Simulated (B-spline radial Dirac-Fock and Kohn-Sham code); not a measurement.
## Levels of muonic ²³²Th

Nucleus: ²³²Th, uniformly charged sphere, rms radius 5.7848 fm (measured, Angeli and Marinova 2013).

Input file task.json (cfg lists n, l and occupation; rrms is the nuclear radius in fm):

```json
{"items": [{
  "Z": 90,
  "q": 0,
  "cfg": [[1, 0, 2], [2, 0, 2], [2, 1, 6], [3, 0, 2], [3, 1, 6], [3, 2, 10], [4, 0, 2], [4, 1, 6], [4, 2, 10], [4, 3, 14], [5, 0, 2], [5, 1, 6], [5, 2, 10], [6, 0, 2], [6, 1, 6], [6, 2, 2], [7, 0, 2]],
  "A": 232,
  "rrms": 5.7848,
  "do": "muonic",
  "nuclei": [[232, 232.038054, 5.7848, "measured", "sphere"]]
}]}
```

Launch: `python xray2_run.py task.json out`

The computed values come from a radial B-spline solver: the Dirac equation of a negative muon with reduced mass in the field of a spherical finite nucleus, with the Uehling potential to all orders; nuclear polarisation, deformation, hyperfine structure, self-energy, higher-order vacuum polarisation, relativistic recoil and electron screening are left out. For strongly deformed nuclei the low levels mix with nuclear rotations, which this model lacks.

```
level  binding (keV)  point nucleus, no QED (keV)  vacuum polarisation (keV)  ⟨r⟩ (fm)
1s1/2          11790                        25970                     72.395       8.1
2s1/2           4159                         6705                     22.277      23.0
2p1/2           5713                         6705                     38.502      14.3
2p3/2           5495                         5856                     35.719      15.0
3s1/2           2068                         2880                      8.928      46.6
3p1/2           2551                         2880                     13.058      35.2
3p3/2           2497                         2627                     12.499      36.0
3d3/2           2632                         2627                     13.558      28.2
3d5/2           2571                         2562                     12.600      29.2
4d3/2           1475                         1474                      5.912      57.1
4d5/2           1450                         1446                      5.558      58.3
4f5/2           1451                         1446                      4.930      49.7
4f7/2           1438                         1433                      4.764      50.5
```

Problem. By how much does the finite nuclear size lower the 1s binding energy?

Solution. By 14250 keV, 54.89 % of the point-nucleus value (point value plus vacuum polarisation less the binding energy). The 1s orbit has ⟨r⟩ = 8.1 fm.
